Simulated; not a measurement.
Reactions of C$_{11}$H$_{8}$O$_{2}$ (`O=C(O)c1cccc2ccccc12`).

Gas-phase electronic energies from the program, PBE0-D4/def2-TZVP geometries. CCSD(T)/CBS is the MP2 limit (def2-TZVPP, def2-QZVPP) plus CCSD(T) − MP2 in def2-TZVPP, frozen cores. This one scheme is used for every species, atoms too. For atomizations the MP2-based limit and the directly extrapolated one differ by several kJ/mol either way, and by 10 to 25 for some Ge, Se and Sn compounds, so smaller differences from it don't rank the levels. Functionals use def2-TZVPP. Open shells (•) are unrestricted, without spin–orbit coupling. Spin–orbit coupling would lower the free atoms: a little for C, O. def2 core potentials past Kr. For I, Se outer-core shells are correlated without core-valence functions, so the limit isn't a true one: a few kJ/mol of doubt a bond, and 10 to 20 or more in all where bonds break to atoms. Scalar relativity is left out up to krypton. One conformer a species, not always the lowest.

```tsv
reaction	PBE0-D4 (kJ/mol)	CCSD(T)/CBS(def2) (kJ/mol)
`O=C(O)c1cccc2ccccc12` + H₂O → `Oc1cccc2ccccc12` + `O=CO`	44	55
`O=C(O)c1cccc2ccccc12` + H₂O → `O=C(O)O` + `c1ccc2ccccc2c1`	-22	-10
`O=C(O)c1cccc2ccccc12` + `[SiH3][SeH]` → `O=C(O)[SiH2][SeH]` + `c1ccc2ccccc2c1`	1	-3
`O=C(O)c1cccc2ccccc12` → 11 C• + 8 H• + 2 O•	10867	10620
`O=C(O)c1cccc2ccccc12` + HI → `Ic1cccc2ccccc12` + `O=CO`	34	24
`O=C(O)c1cccc2ccccc12` → `O=C(O)c1ccc2ccccc2c1`	-18	-17
```

Largest T1 diagnostic: 0.016, for `O=CO`.

Wall times of runs on species here (2 to 6 atoms): CCSD(T)/def2-QZVPP single point (3 runs), 1.4 s to 8 min each; PBE0-D4/def2-TZVP vibrational analysis (5 runs), 0.8 to 51 s each. They ran on 2 threads of AMD EPYC or Arm Neoverse V2 (where recorded). Some hosts were shared, so the times are rough. The program was a development build.
